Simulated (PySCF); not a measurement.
Mayer bond orders and bond lengths

Compound: C7H13NOSi.
Numbering: `[CH:1]#[C:2][Si@H:3]([NH:4][CH:5]([CH3:6])[CH3:7])[O:8][CH:9]=[CH2:10]` (hydrogens: H11 on C1; H12 on Si3; H13 on N4; H14 on C5; H15, H16, H17 on C6; H18, H19, H20 on C7; H21 on C9; H22, H23 on C10)

Geometry (GFN2-xTB, Å), atoms numbered from 1 in this order:
```
atom  x, y, z in Å
C1     0.2876    3.5293   -0.3858
C2     0.5124    2.3599   -0.5419
Si3    0.7518    0.5477   -0.8189
N4    -0.3340   -0.2921    0.2066
C5    -1.7638   -0.0825    0.2372
C6    -2.2826   -0.2849    1.6596
C7    -2.4940   -1.0026   -0.7440
O8     2.2816    0.2897   -0.3198
C9     3.0465   -0.8095   -0.2644
C10    4.2866   -0.7886    0.1940
H11    0.1127    4.5566   -0.2380
H12    0.6377    0.2293   -2.2531
H13   -0.0782   -1.2001    0.5671
H14   -1.9282    0.9576   -0.0624
H15   -2.1414   -1.3193    1.9683
H16   -1.7424    0.3608    2.3469
H17   -3.3417   -0.0484    1.7150
H18   -2.1222   -0.8419   -1.7526
H19   -2.3323   -2.0450   -0.4754
H20   -3.5623   -0.8027   -0.7292
H21    2.5902   -1.7282   -0.6205
H22    4.8781   -1.6835    0.2295
H23    4.7330    0.1253    0.5425
```

Bond orders from the PBE0/pcSseg-1 density (PySCF). Isolated species at its GFN2-xTB geometry (one conformer only).

(1) How far do the computed orders between heavy atoms stray from the drawn ones?

(2) Give the Mayer order of every bond, beside its length.

## Answers

(1) The largest departure is 0.448, at C1–C2 (drawn triple, 2.552). Drawn single, order below 0.88: C2–Si3 (0.867). Drawn double or triple, more than 0.30 short of the drawn order: C1–C2 (2.552).

(2) 
```json
{"bond": "C1–C2", "drawn as": "triple", "length (Å)": "1.201", "Mayer order": "2.552"}
{"bond": "C2–Si3", "drawn as": "single", "length (Å)": "1.849", "Mayer order": "0.867"}
{"bond": "Si3–N4", "drawn as": "single", "length (Å)": "1.713", "Mayer order": "1.031"}
{"bond": "N4–C5", "drawn as": "single", "length (Å)": "1.445", "Mayer order": "0.917"}
{"bond": "C5–C6", "drawn as": "single", "length (Å)": "1.527", "Mayer order": "1.038"}
{"bond": "C5–C7", "drawn as": "single", "length (Å)": "1.531", "Mayer order": "1.022"}
{"bond": "Si3–O8", "drawn as": "single", "length (Å)": "1.630", "Mayer order": "0.962"}
{"bond": "O8–C9", "drawn as": "single", "length (Å)": "1.340", "Mayer order": "0.984"}
{"bond": "C9–C10", "drawn as": "double", "length (Å)": "1.322", "Mayer order": "1.946"}
{"bond": "C1–H11", "drawn as": "single", "length (Å)": "1.052", "Mayer order": "1.087"}
{"bond": "Si3–H12", "drawn as": "single", "length (Å)": "1.474", "Mayer order": "0.901"}
{"bond": "N4–H13", "drawn as": "single", "length (Å)": "1.010", "Mayer order": "0.923"}
{"bond": "C5–H14", "drawn as": "single", "length (Å)": "1.095", "Mayer order": "0.933"}
{"bond": "C6–H15", "drawn as": "single", "length (Å)": "1.089", "Mayer order": "0.962"}
{"bond": "C6–H16", "drawn as": "single", "length (Å)": "1.087", "Mayer order": "0.966"}
{"bond": "C6–H17", "drawn as": "single", "length (Å)": "1.087", "Mayer order": "0.963"}
{"bond": "C7–H18", "drawn as": "single", "length (Å)": "1.087", "Mayer order": "0.966"}
{"bond": "C7–H19", "drawn as": "single", "length (Å)": "1.089", "Mayer order": "0.961"}
{"bond": "C7–H20", "drawn as": "single", "length (Å)": "1.087", "Mayer order": "0.964"}
{"bond": "C9–H21", "drawn as": "single", "length (Å)": "1.086", "Mayer order": "0.944"}
{"bond": "C10–H22", "drawn as": "single", "length (Å)": "1.073", "Mayer order": "0.949"}
{"bond": "C10–H23", "drawn as": "single", "length (Å)": "1.075", "Mayer order": "0.955"}
```

Bonds between the same two heavy elements. C–C: lowest C5–C7 (1.022, 1.531 Å), highest C1–C2 (2.552, 1.201 Å).

Task: Sum the orders of all bonds at each heavy atom with more than one neighbour and set the sums beside the valence in the SMILES.

Result: C1 3.639 (drawn 4), C2 3.419 (drawn 4), Si3 3.761 (drawn 4), N4 2.871 (drawn 3), C5 3.910 (drawn 4), C6 3.929 (drawn 4), C7 3.913 (drawn 4), O8 1.946 (drawn 2), C9 3.874 (drawn 4), C10 3.850 (drawn 4). Orders between atoms that aren't bonded are not in these sums.

The Mayer order sums products of elements of PS (density times overlap matrix) between the two atoms' basis functions, so it depends on the basis set.

The PBE0/pcSseg-1 NMR shielding run behind this (23 atoms in its input) took 54 s (wall time) on one thread (processor not recorded).
